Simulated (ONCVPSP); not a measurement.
**Cutoff test, vanadium, ONCV**

```
Element                 : vanadium
Generator               : ONCVPSP 4.0.1
Type                    : optimised norm-conserving Vanderbilt (ONCV)
Functional              : PBE
Relativity              : scalar-relativistic
Frozen core             : [Ar]
Valence charge          : 5
Reference configuration : 3d3 4s2
Partial waves           : 4s: rc 2.35 bohr, ncon 5, nbas 9, qcut 3.3 1/bohr, 2 projectors, debl 0.8 Ha; p scattering state at 0.34 Ha: rc 2.20 bohr, ncon 4, nbas 8, qcut 3.4 1/bohr, 2 projectors, debl 0.5 Ha; 3d: rc 1.90 bohr, ncon 4, nbas 9, qcut 8.8 1/bohr, 2 projectors, debl 1 Ha; f scattering state at 0.26 Ha: rc 1.90 bohr, ncon 4, nbas 7, qcut 5.4 1/bohr, local
Local potential         : the f channel
Core correction         : polynomial model core, fcfact 0.35
```

Question: For each optimised wave give the share of its norm inside rc, the residual kinetic energy above qcut (Ha) and the cutoffs (Ha) for errors of 10, 1, 0.1 and 0.01 mHa per electron.

Answer:

```json
{"wave": "4s", "norm inside rc": "0.217", "residual KE": "2.7e-04", "10 mHa": "1.7", "1 mHa": "3.0", "0.1 mHa": "23.4", "0.01 mHa": "40.0"}
{"wave": "s projector 2", "norm inside rc": "0.234", "residual KE": "1.1e-03", "10 mHa": "3.6", "1 mHa": "5.6", "0.1 mHa": "20.2", "0.01 mHa": "51.3"}
{"wave": "p projector 1", "norm inside rc": "0.096", "residual KE": "6.5e-04", "10 mHa": "1.0", "1 mHa": "3.5", "0.1 mHa": "36.7", "0.01 mHa": "44.4"}
{"wave": "p projector 2", "norm inside rc": "0.195", "residual KE": "7.4e-03", "10 mHa": "5.1", "1 mHa": "21.0", "0.1 mHa": "54.1", "0.01 mHa": "67.8"}
{"wave": "3d", "norm inside rc": "0.774", "residual KE": "3.9e-07", "10 mHa": "22.9", "1 mHa": "27.8", "0.1 mHa": "31.7", "0.01 mHa": "34.5"}
{"wave": "d projector 2", "norm inside rc": "0.191", "residual KE": "2.0e-06", "10 mHa": "23.7", "1 mHa": "29.1", "0.1 mHa": "33.2", "0.01 mHa": "36.6"}
{"wave": "f projector 1", "norm inside rc": "0.002", "residual KE": "1.7e-06", "10 mHa": "0.8", "1 mHa": "2.0", "0.1 mHa": "5.9", "0.01 mHa": "10.9"}
```

The occupied waves need 28 Ha and 32 Ha for 1 and 0.1 mHa. Rows with under 1 % of the norm inside rc give no meaningful cutoff. Note: ghosts flagged at negative energy: s at -49.7 eV, p at -32.5 eV; GHOST(+) flagged for s at 363.5 eV. A true bound ghost makes a file unfit for plane-wave use. 1 of 4 tests not solved or not reliable.

Cost: the ONCVPSP run behind this took 3.5 s of wall time on one thread (processor not recorded).
